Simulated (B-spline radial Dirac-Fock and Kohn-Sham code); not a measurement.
Calculated with a radial finite-basis atomic code, using relaxed Dirac-Fock hole states (ΔSCF) with Breit and QED corrections and a finite nucleus. Correlation and solid-state effects are left out.

Q: Identify the element and charge state from the binding energies below (tabulated ground configuration; the least bound level is included).

```
level  binding energy (eV)
   1s             107939.3
   2s              25100.6
2p1/2              24437.3
2p3/2              21486.1
   3s              10123.8
   3p               9377.6
```

A: Fr⁷³⁺: Z = 87 with 14 electrons, [Ne] 3s2 3p2. The hydrogen-like estimate √(E/Ry) = 89.1 for the K level lies 2.1 above Z (screening lowers it, relativity raises it); the outermost level, at 9377.6 eV, fixes the charge.

Q: Identify the element and charge state from the binding energies below (tabulated ground configuration; the least bound level is included).

| level | binding energy (eV) |
| --- | --- |
| L1 | 28971.0 |
| M5 | 5843.5 |
| N3 | 2659.9 |
| N4 | 2350.3 |
| N6 | 1875.2 |
| N7 | 1855.8 |
| O1 | 1595.5 |

A: Fm³⁹⁺: Z = 100 with 61 electrons, [Kr] 4d10 4f14 5s1.

Q: Identify the element and charge state from the binding energies below (tabulated ground configuration; the least bound level is included).

| level | binding energy (eV) |
| --- | --- |
| K | 4055.5 |
| L1 | 457.6 |
| L2 | 368.4 |
| L3 | 364.8 |
| M2 | 41.46 |
| M3 | 41.08 |
| N1 | 11.35 |

A: Ca⁺: Z = 20 with 19 electrons, [Ar] 4s1. The hydrogen-like estimate √(E/Ry) = 17.3 for the K level lies 2.7 below Z; the outermost level, at 11.35 eV, fixes the charge.

Q: An atom or ion in its tabulated ground configuration has these computed binding energies (the last is its least bound level). Which is it?

```
level  binding energy (eV)
   1s              66194.8
   2s              15922.2
   2p              14988.4
```

A: Tm⁶³⁺: Z = 69 with 6 electrons, [He] 2s2 2p2. The hydrogen-like estimate √(E/Ry) = 69.8 for the K level lies 0.8 above Z (screening lowers it, relativity raises it); the outermost level, at 14988.4 eV, fixes the charge.

Q: Identify the element and charge state from the binding energies below (tabulated ground configuration; the least bound level is included).

| level | binding energy (eV) |
| --- | --- |
| 1s | 47444.6 |
| 2p3/2 | 7328.7 |
| 3s | 2326.9 |
| 3d5/2 | 1679.4 |
| 4s | 891.9 |
| 4p3/2 | 782.4 |
| 4d | 659.1 |

A: Sm²¹⁺: Z = 62 with 41 electrons, [Kr] 4d5. The hydrogen-like estimate √(E/Ry) = 59.1 for the K level lies 2.9 below Z (screening lowers it, relativity raises it); the outermost level, at 659.1 eV, fixes the charge.
